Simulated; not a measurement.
Gas-phase electronic energies from the program, PBE0-D4/def2-TZVP geometries. CCSD(T)/CBS is the MP2 limit (def2-TZVPP, def2-QZVPP) plus CCSD(T) − MP2 in def2-TZVPP, frozen cores. This one scheme is used for every species. Each species was taken in one conformer, which may not be the lowest.

`CCB(N)Cl` + HCl → `CCB(Cl)Cl` + NH₃  (ligand exchange at a B–N bond)

`CCB(N)Cl`:

Z-matrix (Å, degrees):
```
C
C 1 1.528
H 1 1.092 2 111.0
H 1 1.092 2 111.4 3 120.3
H 1 1.093 2 111.3 3 -119.6
B 2 1.569 1 114.2 3 57.6
H 2 1.097 1 108.9 3 -62.6
H 2 1.096 1 110.0 3 -178.3
Cl 6 1.787 2 119.4 1 -54.8
N 6 1.389 2 123.7 1 125.6
H 10 1.005 6 122.2 2 -0.6
H 10 1.006 6 123.1 2 179.0
```

HCl:

Z-matrix (Å, degrees):
```
Cl
H 1 1.279
```

`CCB(Cl)Cl`:

Cartesian coordinates in Å:
```
C 0.196 0.061 -1.248
C -0.449 0.346 0.100
B 0.151 -0.359 1.352
Cl 1.513 -1.451 1.255
Cl -0.546 -0.068 2.935
H 0.153 -1.003 -1.491
H 1.249 0.350 -1.253
H -0.306 0.608 -2.048
H -1.518 0.093 0.083
H -0.443 1.423 0.316
```

NH₃:

```xyz
4

N     0.017    0.110   -0.259
H    -0.832   -0.428   -0.133
H     0.793   -0.510   -0.062
H     0.022    0.828    0.454
```

```json
{"species": "`CCB(N)Cl`", "CCSD(T)/CBS(def2) energy (Eh)": "-619.70335"}
{"species": "HCl", "CCSD(T)/CBS(def2) energy (Eh)": "-460.38127"}
{"species": "`CCB(Cl)Cl`", "CCSD(T)/CBS(def2) energy (Eh)": "-1023.56139"}
{"species": "NH₃", "CCSD(T)/CBS(def2) energy (Eh)": "-56.50880"}
```

Task: Work out ΔE.

Result: ΔE = (-1023.56139) + (-56.50880) − (-619.70335) − (-460.38127) = 0.01443 Eh = +37.9 kJ/mol.

Task: What do rigid-rotor, harmonic-oscillator terms from PBE0-D4/def2-TZVP frequencies (298.15 K, 1 bar) make of the CCSD(T)/CBS value? (An estimate is asked.)

Result: the program gave: ΔZPE = +2.1 kJ/mol, ΔH = +41.0 kJ/mol, ΔS = 12 J/(mol·K), ΔG = +37.3 kJ/mol. Modes under 50 cm⁻¹ make the entropy rough.

Largest T1 diagnostic among the species: 0.010.

In def2-TZVPP, CCSD(T) changes the Hartree–Fock value by −5.0 kJ/mol (the triples alone add −2.1 kJ/mol) and MP2 changes it by −8.8 kJ/mol. From BLYP to BHLYP (50 % exact exchange), in def2-TZVPP and without D4, ΔE moves by +5.1 kJ/mol.

Wall-clock times of runs on species here (2 to 12 atoms): PBE0-D4/def2-TZVPP single point (4 runs), 0.2 to 3.2 s each on 2 to 4 threads; MP2/def2-QZVPP single point, 8 s on 4 threads; CCSD(T)/def2-QZVPP single point (3 runs), 0.95 to 14 s each on 2 threads, plus one NVIDIA H100 GPU for one of the runs; PBE0-D4/def2-TZVP vibrational analysis (4 runs), 1.5 s to 2.4 min each on 2 to 4 threads. They ran on various AMD EPYC and Arm Neoverse processors (where recorded). Some hosts and some GPUs were shared, so the times are rough. The program was a development build.
